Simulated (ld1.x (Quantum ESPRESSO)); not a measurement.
## PW91 ultrasoft dataset for Np, scalar-relativistic all-electron reference.

Input for ld1.x (Quantum ESPRESSO) 7.5:

```
&input
   title='Np', zed=93., rel=1, dft='PW91', iswitch=3,
   config='[Rn] 5f4 6d1 7s0 7p0',
   nld=4, rlderiv=3.10, eminld=-7.0, emaxld=5.0, deld=0.02
 /
 &inputp
   pseudotype=3, tm=.true., lloc=-2, rcloc=1.05,
   nlcc=.true.,
   file_pseudopw='Np.UPF', file_wfcaegen='ae.wfc', file_wfcncgen='nc.wfc', file_beta='beta', file_chi='chi', file_wfcusgen='us.wfc'
 /
8
6S  1  0   2.00   0.00  2.35  2.75  0.0
7S  2  0   0.00   0.00  2.35  2.75  0.0
6P  2  1   6.00   0.00  2.60  2.85  0.0
7P  3  1   0.00   0.00  2.60  2.85  0.0
6D  3  2   1.00   0.00  2.15  2.30  0.0
6D  3  2   0.00  -0.40  2.15  2.30  0.0
5F  4  3   4.00   0.00  1.05  1.40  0.0
5F  4  3   0.00   0.45  1.05  1.40  0.0
 &test
   configts(1)='5f4 6s2 6p6 6d1 7s0 7p0'
 /
```

Command:

```bash
ld1.x < Np.in > Np.out
```

Output (shortened: banner, matrices, multipoles, cross overlaps and the repeated all-electron block are left out):

```
Program LD1 v.7.5
     --------------------------- All-electron run ----------------------------

     Np
     scalar relativistic calculation

     atomic number is 93.00
     dft =PW91   lsd =0 sic =0 latt =0  beta=0.20 tr2=1.0E-14
     Exchange-correlation= PW91
                           (   1   4   2   2   0   0   0)
     mesh =1293 r(mesh) = 101.23054 a.u. xmin = -7.00 dx = 0.01250
     1 Ry =  13.60569312 eV, c = 137.03599908

     n l     nl                  e(Ry)          e(Ha)          e(eV)
     1 0     1S 1( 2.00)     -8764.8614     -4382.4307   -119252.0141
     2 0     2S 1( 2.00)     -1646.4552      -823.2276    -22401.1644
     2 1     2P 1( 6.00)     -1361.7300      -680.8650    -18527.2809
     3 0     3S 1( 2.00)      -417.9800      -208.9900     -5686.9073
     3 1     3P 1( 6.00)      -339.2079      -169.6039     -4615.1583
     4 0     4S 1( 2.00)      -108.0068       -54.0034     -1469.5072
     4 1     4P 1( 6.00)       -82.3039       -41.1519     -1119.8015
     3 2     3D 1(10.00)      -272.2854      -136.1427     -3704.6322
     5 0     5S 1( 2.00)       -24.9460       -12.4730      -339.4081
     5 1     5P 1( 6.00)       -16.9580        -8.4790      -230.7252
     4 2     4D 1(10.00)       -56.9176       -28.4588      -774.4038
     6 0     6S 1( 2.00)        -4.6571        -2.3286       -63.3633
     5 2     5D 1(10.00)        -8.6732        -4.3366      -118.0042
     4 3     4F 1(14.00)       -30.1520       -15.0760      -410.2392
     6 1     6P 1( 6.00)        -2.7429        -1.3715       -37.3196
     5 3     5F 1( 4.00)        -1.2911        -0.6456       -17.5667
     6 2     6D 1( 1.00)        -1.0558        -0.5279       -14.3644
     7 0     7S 1( 0.00)        -1.1189        -0.5595       -15.2238
     7 1     7P 1( 0.00)        -0.7612        -0.3806       -10.3560

     final scf error:  5.1E-15 reached in  34 iterations

     Etot =  -57537.843143 Ry,  -28768.921571 Ha, -782842.236762 eV

     Ekin =   68086.065473 Ry,   34043.032736 Ha,  926358.112776 eV
     Encl = -145934.596277 Ry,  -72967.298138 Ha,-1985541.332969 eV
     Eh   =   21276.949932 Ry,   10638.474966 Ha,  289487.651362 eV
     Exc  =    -966.262271 Ry,    -483.131135 Ha,  -13146.667931 eV

     normalization and overlap integrals

     s(1S/1S) =  1.000000  <r> =   0.0134  <r2> =    0.0003  r(max) =   0.0080
     s(2S/2S) =  1.000000  <r> =   0.0563  <r2> =    0.0038  r(max) =   0.0476
     s(2P/2P) =  1.000000  <r> =   0.0527  <r2> =    0.0034  r(max) =   0.0405
     s(3S/3S) =  1.000000  <r> =   0.1454  <r2> =    0.0242  r(max) =   0.1343
     s(3P/3P) =  1.000000  <r> =   0.1500  <r2> =    0.0261  r(max) =   0.1377
     s(4S/4S) =  1.000000  <r> =   0.3145  <r2> =    0.1116  r(max) =   0.2989
     s(4P/4P) =  1.000000  <r> =   0.3394  <r2> =    0.1308  r(max) =   0.3222
     s(3D/3D) =  1.000000  <r> =   0.1365  <r2> =    0.0218  r(max) =   0.1127
     s(5S/5S) =  1.000000  <r> =   0.6524  <r2> =    0.4756  r(max) =   0.6172
     s(5P/5P) =  1.000000  <r> =   0.7354  <r2> =    0.6066  r(max) =   0.6907
     s(4D/4D) =  1.000000  <r> =   0.3520  <r2> =    0.1425  r(max) =   0.3222
     s(6S/6S) =  1.000000  <r> =   1.4349  <r2> =    2.2987  r(max) =   1.3230
     s(5D/5D) =  1.000000  <r> =   0.8615  <r2> =    0.8426  r(max) =   0.7826
     s(4F/4F) =  1.000000  <r> =   0.3473  <r2> =    0.1411  r(max) =   0.2808
     s(6P/6P) =  1.000000  <r> =   1.7674  <r2> =    3.5071  r(max) =   1.5760
     s(5F/5F) =  1.000000  <r> =   1.3782  <r2> =    2.3341  r(max) =   1.0176
     s(6D/6D) =  1.000000  <r> =   2.7106  <r2> =    8.4346  r(max) =   2.2365
     s(7S/7S) =  1.000000  <r> =   3.4875  <r2> =   13.5502  r(max) =   3.1343
     s(7P/7P) =  1.000000  <r> =   4.4665  <r2> =   22.1068  r(max) =   4.1264

     ------------------------ End of All-electron run ------------------------

     --------------------- Generating US pseudopotential ---------------------

      Generating local potential from pseudized AE potential:
      Matching radius rcloc =   1.0500
      Enforcing V''(0)=0 (lloc=-2)

      Local pseudo, rcloc= 1.043 Estimated cut-off energy=    29.01 Ry

      Computing core charge for nlcc:

       r > 1.08 : true rho core
       r < 1.08 : rho core = a sin(br)/r    a=  24.48  b=   2.47

      Integrated core pseudo-charge :  14.04

      Wfc   6S  rcut= 2.322  Using Troullier-Martins method
      Wfc-us  6S rcutus= 2.766  Estimated cut-off energy=     7.68 Ry

      Wfc   7S  rcut= 2.322  Using Troullier-Martins method
      Wfc-us  7S rcutus= 2.766  Estimated cut-off energy=    15.68 Ry

      Wfc   6P  rcut= 2.631  Using Troullier-Martins method
      Wfc-us  6P rcutus= 2.836  Estimated cut-off energy=    10.79 Ry

      Wfc   7P  rcut= 2.631  Using Troullier-Martins method
      Wfc-us  7P rcutus= 2.836  Estimated cut-off energy=    20.09 Ry

      Wfc   6D  rcut= 2.154  Using Troullier-Martins method
      Wfc-us  6D rcutus= 2.322  Estimated cut-off energy=    20.68 Ry

      Wfc   6D  rcut= 2.154  Using Troullier-Martins method
      Wfc-us  6D rcutus= 2.322  Estimated cut-off energy=    21.95 Ry

      Wfc   5F  rcut= 1.043  Using Troullier-Martins method
      Wfc-us  5F rcutus= 1.408  Estimated cut-off energy=    78.73 Ry

      Wfc   5F  rcut= 1.043  Using Troullier-Martins method
      Wfc-us  5F rcutus= 1.408  Estimated cut-off energy=    87.37 Ry

     ------------------- End of pseudopotential generation -------------------

     Computing logarithmic derivative in   3.11482

       Warning: n=3, l=1 expected 1 nodes, found 2
       Setting wfc to zero for this iteration
       (This warning will only be printed once per wavefunction)

       Zero norm: self consistency problem; state:  6 (l=  1, j=0.0)
     Computing logarithmic derivative in   3.11482
     Computing the partial wave expansion
     R is outside the sphere for l=    0 j= 0.00
     R is outside the sphere for l=    0 j= 0.00
     R is outside the sphere for l=    1 j= 0.00
     R is outside the sphere for l=    1 j= 0.00
     R is outside the sphere for l=    2 j= 0.00
     R is outside the sphere for l=    2 j= 0.00
     R is outside the sphere for l=    3 j= 0.00
     R is outside the sphere for l=    3 j= 0.00

     ---------------------- Testing the pseudopotential ----------------------

     Np
     scalar relativistic calculation

     atomic number is 93.00   valence charge is 15.00
     dft =PW91   lsd =0 sic =0 latt =0  beta=0.20 tr2=1.0E-14
     mesh =1293 r(mesh) = 101.23054 xmin = -7.00 dx = 0.01250

     n l     nl             e AE (Ry)        e PS (Ry)    De AE-PS (Ry)
     4 3     5F   1( 4.00)       -1.29113       -1.29112       -0.00001
     1 0     6S   1( 2.00)       -4.65712       -4.65712       -0.00000
     2 1     6P   1( 6.00)       -2.74294       -2.74294       -0.00000
     3 2     6D   1( 1.00)       -1.05576       -1.05576        0.00000
     2 0     7S   1( 0.00)       -1.11893       -0.93031       -0.18862  !
     3 1     7P   1( 0.00)       -0.76115       -0.76115        0.00000

     eps = 2.4E-15  iter = 29

     Etot =  -57537.843143 Ry,  -28768.921571 Ha, -782842.236762 eV
     Etotps =  -149.921752 Ry,     -74.960876 Ha,   -2039.789344 eV

     Ekin =      50.728916 Ry,      25.364458 Ha,     690.202060 eV
     Encl =    -284.458042 Ry,    -142.229021 Ha,   -3870.248825 eV
     Ehrt =      92.362427 Ry,      46.181214 Ha,    1256.654840 eV
     Ecxc =     -46.558160 Ry,     -23.279080 Ha,    -633.456036 eV
     (Ecc =     -28.135094 Ry,     -14.067547 Ha,    -382.797452 eV)
     Epseu=      38.003107 Ry,      19.001554 Ha,     517.058617 eV

     ---------------------- End of pseudopotential test ----------------------
```

The ghost test of this file was not conclusive. Its overlap operator is not positive definite in a basis up to 400 Ry (lowest eigenvalue s -0.26, p -0.70), so the file is unfit for use: the generalised eigenproblem breaks down once the basis is large enough, and its test numbers describe a broken file.

Generation and configuration tests took about 9.7 s on one core of a shared server CPU.

Transferability test of the new file with ld1.x, input:

```
&input
   title='Np', zed=93., rel=1, dft='PW91', iswitch=2,
   config='[Rn] 5f4 6d1 7s0 7p0'
 /
 &test
   file_pseudo='Np.UPF', nconf=8,
   configts(1)='5f4 6s2 6p6 6d1 7s0 7p0',
   configts(2)='5f4 6s2 6p6 6d1 7s2 7p0',
   configts(3)='5f4 6s2 6p6 6d1 7s1 7p0',
   configts(4)='5f4 6s2 6p6 6d0 7s0 7p0',
   configts(5)='5f5 6s2 6p6 6d1 7s0 7p0',
   configts(6)='5f5 6s2 6p6 6d0 7s2 7p0',
   configts(7)='5f3 6s2 6p6 6d0 7s0 7p0',
   configts(8)='5f4 6s2 6p6 6d1 7s1.5 7p0'
 /
```

```bash
ld1.x < Np.test.in > Np.test.out
```

Pseudopotential blocks of its output, shortened (energy terms left out; the distinct warnings before each block abridged to one line each):

```
     Warning: n=3, l=1 expected 1 nodes, found 2
     ---------------------- Testing the pseudopotential ----------------------

     n l     nl             e AE (Ry)        e PS (Ry)    De AE-PS (Ry)
     4 3     5F   1( 4.00)       -1.29113       -1.29112       -0.00001
     1 0     6S   1( 2.00)       -4.65712       -4.65712       -0.00000
     2 1     6P   1( 6.00)       -2.74294       -2.74294       -0.00000
     3 2     6D   1( 1.00)       -1.05576       -1.05576        0.00000
     2 0     7S   1( 0.00)       -1.11893       -0.93031       -0.18862  !
     3 1     7P   1( 0.00)       -0.76115       -0.76115        0.00000

     eps = 4.2E-15  iter = 43

     Etot =  -57537.843143 Ry,  -28768.921571 Ha, -782842.236759 eV
     Etotps =  -149.921752 Ry,     -74.960876 Ha,   -2039.789344 eV

     ---------------------- End of pseudopotential test ----------------------

          Warning: convergence not achieved
     Warning: n=1, l=0 expected 0 nodes, found 1
     ---------------------- Testing the pseudopotential ----------------------

     n l     nl             e AE (Ry)        e PS (Ry)    De AE-PS (Ry)
     4 3     5F   1( 4.00)       -0.31656       -0.44910        0.13254  !
     1 0     6S   1( 2.00)       -3.67581       -3.81136        0.13555  !
     2 1     6P   1( 6.00)       -1.76619       -1.89460        0.12841  !
     3 2     6D   1( 1.00)       -0.16948       -0.25745        0.08796  !
     2 0     7S   1( 2.00)       -0.31960       -0.26180       -0.05781  !
     3 1     7P   1( 0.00)       -0.08640       -0.08640        0.00000

     eps = 6.7E-14  iter =201

     Etot =  -57539.250897 Ry,  -28769.625448 Ha, -782861.390226 eV
     Etotps =  -151.092995 Ry,     -75.546497 Ha,   -2055.724917 eV
     dEtot_ae =      -1.407754 Ry
     dEtot_ps =      -1.171243 Ry,   Delta E=      -0.236511 Ry

     ---------------------- End of pseudopotential test ----------------------

          ---------------------- Testing the pseudopotential ----------------------

     n l     nl             e AE (Ry)        e PS (Ry)    De AE-PS (Ry)
     4 3     5F   1( 4.00)       -0.76920       -0.84480        0.07561  !
     1 0     6S   1( 2.00)       -4.13093       -4.20818        0.07724  !
     2 1     6P   1( 6.00)       -2.22090       -2.29309        0.07219  !
     3 2     6D   1( 1.00)       -0.58404       -0.63554        0.05150  !
     2 0     7S   1( 1.00)       -0.69757       -0.58252       -0.11506  !
     3 1     7P   1( 0.00)       -0.39799       -0.39799        0.00000

     eps = 5.2E-15  iter = 53

     Etot =  -57538.746356 Ry,  -28769.373178 Ha, -782854.525601 eV
     Etotps =  -150.672809 Ry,     -75.336405 Ha,   -2050.008007 eV
     dEtot_ae =      -0.903213 Ry
     dEtot_ps =      -0.751058 Ry,   Delta E=      -0.152155 Ry

     ---------------------- End of pseudopotential test ----------------------

          ---------------------- Testing the pseudopotential ----------------------

     n l     nl             e AE (Ry)        e PS (Ry)    De AE-PS (Ry)
     4 3     5F   1( 4.00)       -1.99480       -2.00253        0.00773  !
     1 0     6S   1( 2.00)       -5.36931       -5.37643        0.00712  !
     2 1     6P   1( 6.00)       -3.43435       -3.44257        0.00822  !
     3 2     6D   1( 0.00)       -1.66362       -1.66928        0.00566  !
     2 0     7S   1( 0.00)       -1.64690       -1.39143       -0.25547  !
     3 1     7P   1( 0.00)       -1.20061       -1.20061        0.00000

     eps = 9.7E-15  iter =163

     Etot =  -57536.488951 Ry,  -28768.244476 Ha, -782823.812047 eV
     Etotps =  -148.564691 Ry,     -74.282346 Ha,   -2021.325596 eV
     dEtot_ae =       1.354191 Ry
     dEtot_ps =       1.357060 Ry,   Delta E=      -0.002869 Ry

     ---------------------- End of pseudopotential test ----------------------

          ---------------------- Testing the pseudopotential ----------------------

     n l     nl             e AE (Ry)        e PS (Ry)    De AE-PS (Ry)
     4 3     5F   1( 5.00)       -0.47146       -0.45210       -0.01936  !
     1 0     6S   1( 2.00)       -3.83871       -3.81085       -0.02786  !
     2 1     6P   1( 6.00)       -1.98293       -1.96806       -0.01487  !
     3 2     6D   1( 1.00)       -0.45730       -0.45849        0.00119
     2 0     7S   1( 0.00)       -0.61062       -0.49352       -0.11710  !
     3 1     7P   1( 0.00)       -0.34984       -0.34984        0.00000

     eps = 3.9E-15  iter = 64

     Etot =  -57538.711108 Ry,  -28769.355554 Ha, -782854.046033 eV
     Etotps =  -150.773976 Ry,     -75.386988 Ha,   -2051.384452 eV
     dEtot_ae =      -0.867966 Ry
     dEtot_ps =      -0.852225 Ry,   Delta E=      -0.015741 Ry

     ---------------------- End of pseudopotential test ----------------------

          Warning: convergence not achieved
     ---------------------- Testing the pseudopotential ----------------------

     n l     nl             e AE (Ry)        e PS (Ry)    De AE-PS (Ry)
     4 3     5F   1( 5.00)       -0.10544       -0.20242        0.09698  !
     1 0     6S   1( 2.00)       -3.47299       -3.56678        0.09379  !
     2 1     6P   1( 6.00)       -1.61047       -1.71478        0.10430  !
     3 2     6D   1( 0.00)       -0.11033       -0.14343        0.03310  !
     2 0     7S   1( 2.00)       -0.28483       -0.24564       -0.03919  !
     3 1     7P   1( 0.00)       -0.07566       -0.07566        0.00000

     eps = 7.4E-14  iter =201

     Etot =  -57539.322306 Ry,  -28769.661153 Ha, -782862.361799 eV
     Etotps =  -151.191451 Ry,     -75.595726 Ha,   -2057.064490 eV
     dEtot_ae =      -1.479163 Ry
     dEtot_ps =      -1.269700 Ry,   Delta E=      -0.209463 Ry

     ---------------------- End of pseudopotential test ----------------------

          Warning: convergence not achieved
     Warning: n=2, l=1 expected 0 nodes, found 1
     Warning: n=4, l=3 expected 0 nodes, found 1
     ---------------------- Testing the pseudopotential ----------------------

     n l     nl             e AE (Ry)        e PS (Ry)    De AE-PS (Ry)
     4 3     5F   1( 3.00)       -3.05432       -3.11474        0.06041  !
     1 0     6S   1( 2.00)       -6.39911       -6.46187        0.06276  !
     2 1     6P   1( 6.00)       -4.38110       -4.42486        0.04376  !
     3 2     6D   1( 0.00)       -2.44403       -2.46416        0.02013  !
     2 0     7S   1( 0.00)       -2.28903       -1.92802       -0.36101  !
     3 1     7P   1( 0.00)       -1.74894       -1.74894        0.00000

     eps = 1.2E-13  iter =201

     Etot =  -57533.969834 Ry,  -28766.984917 Ha, -782789.537715 eV
     Etotps =  -146.015545 Ry,     -73.007772 Ha,   -1986.642693 eV
     dEtot_ae =       3.873308 Ry
     dEtot_ps =       3.906207 Ry,   Delta E=      -0.032899 Ry

     ---------------------- End of pseudopotential test ----------------------

          ---------------------- Testing the pseudopotential ----------------------

     n l     nl             e AE (Ry)        e PS (Ry)    De AE-PS (Ry)
     4 3     5F   1( 4.00)       -0.53304       -0.63970        0.10666  !
     1 0     6S   1( 2.00)       -3.89330       -4.00238        0.10908  !
     2 1     6P   1( 6.00)       -1.98381       -2.08645        0.10264  !
     3 2     6D   1( 1.00)       -0.36865       -0.44038        0.07172  !
     2 0     7S   1( 1.50)       -0.50299       -0.41921       -0.08378  !
     3 1     7P   1( 0.00)       -0.23552       -0.23552        0.00000

     eps = 9.4E-15  iter = 27

     Etot =  -57539.045916 Ry,  -28769.522958 Ha, -782858.601321 eV
     Etotps =  -150.923077 Ry,     -75.461538 Ha,   -2053.413067 eV
     dEtot_ae =      -1.202773 Ry
     dEtot_ps =      -1.001325 Ry,   Delta E=      -0.201448 Ry

     ---------------------- End of pseudopotential test ----------------------
```
